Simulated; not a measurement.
Consider the redistribution: `O[Si](O)(F)O[SiH3]` + `C=C[SiH2][SiH](F)F` → `C=C[SiH2][Si](O)(O)F` + `F[SiH](F)O[SiH3]`.

Gas-phase electronic energies from the program, PBE0-D4/def2-TZVP geometries. CCSD(T)/CBS adds triple-zeta CCSD(T) − MP2 to the extrapolated MP2 energy (def2 sets, frozen cores). Functionals use def2-TZVPP. B3LYP here is the variant with VWN-RPA as its local correlation; programs differ in this. Each species was taken in one conformer, which may not be the lowest.

```json
{"level": "ωB97X-V", "ΔE (kJ/mol)": "-7.8"}
{"level": "B2PLYP", "ΔE (kJ/mol)": "-7.2"}
{"level": "B3LYP", "ΔE (kJ/mol)": "-5.4"}
{"level": "HF/def2-TZVPP", "ΔE (kJ/mol)": "-0.1"}
{"level": "MP2/def2-TZVPP", "ΔE (kJ/mol)": "-9.6"}
{"level": "SCS-MP2/def2-TZVPP", "ΔE (kJ/mol)": "-8.2"}
{"level": "HF/CBS(def2)", "ΔE (kJ/mol)": "0.1"}
{"level": "CCSD/CBS(def2)", "ΔE (kJ/mol)": "-6.3"}
```

(1) What does CCSD(T)/CBS give? (An estimate is asked.)

Largest T1 diagnostic among the species: 0.013.

Answers

(1) The program gave: -7.7 kJ/mol. The listed levels differ from it by -0.1, 0.5, 2.3, 7.6, -1.9, -0.5, 7.8, 1.4 kJ/mol.

In def2-TZVPP, CCSD(T) changes the Hartree–Fock value by −7.7 kJ/mol (the triples alone add −1.4 kJ/mol) and MP2 changes it by −9.5 kJ/mol. The D4 term adds −3.0 kJ/mol with B3LYP and −1.8 kJ/mol with PBE0; it sums over pairs of atoms, weighted by their polarisabilities, and B3LYP, whose exchange is more repulsive, gets the larger term.

CCSD(T)/CBS has its own doubt, a few kJ/mol and more with outer-core shells, so smaller differences from it don't rank the levels.

Wall times of runs on species here (9 to 14 atoms): PBE0-D4/def2-TZVPP single point (4 runs), 2.3 to 5.5 s each on 2 to 4 threads, plus one NVIDIA H100 GPU for 2 of the runs; PBE0-D4/def2-TZVP vibrational analysis (2 runs), 2.1 to 3.5 min each on 4 threads. They ran on various AMD EPYC, Arm Neoverse and Intel Xeon processors. The hosts and some GPUs were shared, so the times are rough. The program was a development build.
